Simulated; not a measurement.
`[SiH3]O[SiH3]` + `OBCl` → `OB([SiH3])Cl` + `O[SiH3]` at 500 K and 1 bar (formal exchange of groups at the Si–O bond).

Computed with an electronic-structure code on PBE0-D4/def2-TZVP structures; ΔE is electronic, products minus reactants. CCSD(T)/CBS is the MP2 limit (def2-TZVPP, def2-QZVPP) plus CCSD(T) − MP2 in def2-TZVPP, frozen cores. This one scheme is used for every species. Each species was taken in one conformer, which may not be the lowest.

```json
{"species": "`[SiH3]O[SiH3]`", "CCSD(T)/CBS energy (Eh)": "-657.01000", "H − E (kJ/mol)": "183.5", "S (J/(mol·K))": "386.0"}
{"species": "`OBCl`", "CCSD(T)/CBS energy (Eh)": "-561.03999", "H − E (kJ/mol)": "100.1", "S (J/(mol·K))": "295.7"}
{"species": "`OB([SiH3])Cl`", "CCSD(T)/CBS energy (Eh)": "-851.31256", "H − E (kJ/mol)": "157.8", "S (J/(mol·K))": "383.9"}
{"species": "`O[SiH3]`", "CCSD(T)/CBS energy (Eh)": "-366.69042", "H − E (kJ/mol)": "127.4", "S (J/(mol·K))": "292.9"}
```

H − E and S are ideal-gas, rigid-rotor, harmonic terms from PBE0-D4/def2-TZVP, for one conformer and one mirror image of each species. 1 Eh = 2625.50 kJ/mol, R = 8.31446 J/(mol·K).

By hand: ΔE, ΔH, ΔS and ΔG.

ΔE = (-851.31256) + (-366.69042) − (-657.01000) − (-561.03999) = 0.04701 Eh = 123.4 kJ/mol. Δ(H − E) = 157.8 + 127.4 − 183.5 − 100.1 = 1.6, so ΔH = 125.0 kJ/mol. ΔS = 383.9 + 292.9 − 386.0 − 295.7 = -4.9 J/(mol·K). ΔG = 125.0 − 500 × (-4.9)/1000 = 127.5 kJ/mol.

By hand: the equilibrium constant, and the temperature at which ΔG would vanish if ΔH and ΔS stayed fixed.

log₁₀ K = −ΔG/(RT ln 10) = -13.3. ΔH and −TΔS have one sign here, so there is no such temperature. One of them is within its doubt of zero, so this could turn.

The number of gas molecules stays the same, so ΔS is small and ΔH decides. A doubt of 5 kJ/mol in ΔE shifts log₁₀ K by 0.5 here. Other conformers and mirror images would add mixing entropy, several J/(mol·K) or more a flexible species. Modes under 60 cm⁻¹, often nearly free rotors, make the harmonic entropy too high. These are equilibria of isolated gas molecules and say nothing of rates. Largest T1 diagnostic: 0.013 (customary marks: 0.02 for closed shells, 0.045 for open ones).

Wall-clock times of runs on species here (5 to 9 atoms): PBE0-D4/def2-TZVPP single point (4 runs), 0.95 to 3.3 s each on 2 to 4 threads; MP2/def2-QZVPP single point (3 runs), 4.3 to 19 s each on 2 to 4 threads; PBE0-D4/def2-TZVP relaxation (4 runs), 6 to 30 s each on 2 to 4 threads; CCSD(T)/def2-TZVPP single point (4 runs), 5.5 to 57 s each on 2 to 4 threads; PBE0-D4/def2-TZVP vibrational analysis (4 runs), 22 s to 1.8 min each on 2 to 4 threads; CCSD(T)/def2-QZVPP single point, 4.8 min on 2 threads. The processor was Arm Neoverse V2 (where recorded). Some hosts were shared, so the times are rough. The program was a development build.
